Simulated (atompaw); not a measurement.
Pseudopotential generation for ruthenium (Ru): PAW (atompaw), PBE, scalar-relativistic.

atompaw 4.2.0.5 was run on this input:

```
Ru 44
GGA-PBE scalarrelativistic loggrid 1500 logderivrange -8 5 326
5 5 4 0 0 0
5 0 0.75
5 1 0.25
4 2 7
0 0 0
c
c
c
v
v
c
c
v
v
c
v
2
2.25 1.70 1.90 2.20
n
n
y
0.45
n
modrrkj vanderbiltortho sinc
bessel
1.55
2.25
1.95
2.25
2.05
2.05
PWSCFOUT
UPFDX 0.0125d0 UPFXMIN -7.d0 UPFZMESH 44.d0
END
```

Command:

```bash
atompaw < Ru.input > Ru.log
```

The program printed (summary file):

```
Completed calculations for Ru (AE)

 Exchange-correlation type: GGA, Perdew-Burke-Ernzerhof

 Radial integration grid is logarithmic
 r0 =   1.9588811E-04 h =   8.6190767E-03   n =      1500 rmax =   8.0000000E+01

 Scalar relativistic calculation

 AEatom converged in  32 iterations
   nz     =  44.00
   delta  =       6.741883872381E-15

 All Electron Orbital energies:
  n  l      occupancy      energy
  1  0      2.0000000E+00 -1.6124164E+03
  2  0      2.0000000E+00 -2.3185758E+02
  3  0      2.0000000E+00 -4.0855748E+01
  4  0      2.0000000E+00 -5.6454709E+00
  5  0      7.5000000E-01 -3.3395596E-01
  2  1      6.0000000E+00 -2.0765371E+02
  3  1      6.0000000E+00 -3.2901599E+01
  4  1      6.0000000E+00 -3.4441453E+00
  5  1      2.5000000E-01 -8.4999568E-02
  3  2      1.0000000E+01 -2.0104842E+01
  4  2      7.0000000E+00 -4.1381703E-01

 Total energy
   Total                    :    -9061.44370297588102

 ---
 Completed calculations for Ru (SC)

 Exchange-correlation type: GGA, Perdew-Burke-Ernzerhof

 Radial integration grid is logarithmic
 r0 =   1.9588811E-04 h =   8.6190767E-03   n =      1500 rmax =   8.0000000E+01

 Scalar relativistic calculation

 SCatom converged in   4 iterations
   nz     =  44.00
   delta  =       2.741233325286E-15

 Valence Electron Orbital energies:
  n  l      occupancy      energy
   4  0      2.0000000E+00 -5.6454709E+00
   5  0      7.5000000E-01 -3.3395595E-01
   4  1      6.0000000E+00 -3.4441453E+00
   5  1      2.5000000E-01 -8.4999570E-02
   4  2      7.0000000E+00 -4.1381703E-01

 Total energy
   Total                    :    -9061.44370297189380
   Valence                  :     -430.92943464218661

 PAW parameters:
       lmax =            2
         rc =    2.2561154199941011
        irc =         1086
   rc_shape =    1.7122468616551869
    rc_vloc =    1.9152852868082577
    rc_core =    2.2175540972745260
   Vloc: truncated form - Vps(r)=A.sin(qr)/r for r<rc
   Projector type: modified RKKJ projectors + Vanderbilt ortho.
   Sinc^2 compensation charge shape zeroed at   1.7122E+00

 Number of basis functions     6
 No.   n  nodes  l      Energy         Cp coeff         Occ
  1    4    3    0   -0.5645471E+01 -0.1133760E+00  0.2000000E+01
  2    5    4    0   -0.3339560E+00 -0.2022733E+02  0.7500000E+00
  3    4    2    1   -0.3444145E+01  0.2094502E+02  0.6000000E+01
  4    5    3    1   -0.8499957E-01  0.2152220E+04  0.2500000E+00
  5    4    1    2   -0.4138170E+00  0.9778049E+00  0.7000000E+01
  6  999    2    2    0.4500000E+00  0.3981727E-02  0.0000000E+00

 Eigenvalues of overlap operator (in the basis of projectors):
    1        8.68978932E-03
    2        5.11581133E-01
    3        1.92506738E+00
    4        3.04794615E+00
    5        2.66674324E+01
    6        9.44753929E+03

 Orbital leakage outside PAW augmentation regions
   orb  is_core?  %out_of_sphere
   1 0    T          -0.00
   2 0    T           0.00
   3 0    T           0.00
   4 0    F           0.41
   5 0    F          81.68
   2 1    T           0.00
   3 1    T           0.00
   4 1    F           1.48
   5 1    F          95.78
   3 2    T           0.00
   4 2    F          19.99

 Summary of PAW energies
   Total valence energy     :   -430.92945149010643
   Smooth energy            :     77.90630943722491
   One center               :   -508.83576092733136
   Smooth kinetic           :     37.21708121297351
   Vloc energy              :     28.68802984105948
   Smooth exch-corr         :    -13.16908331382621
   One-center xc            :   -253.54763240305249
```

The run took about 8.6 s on one core of a shared server CPU.
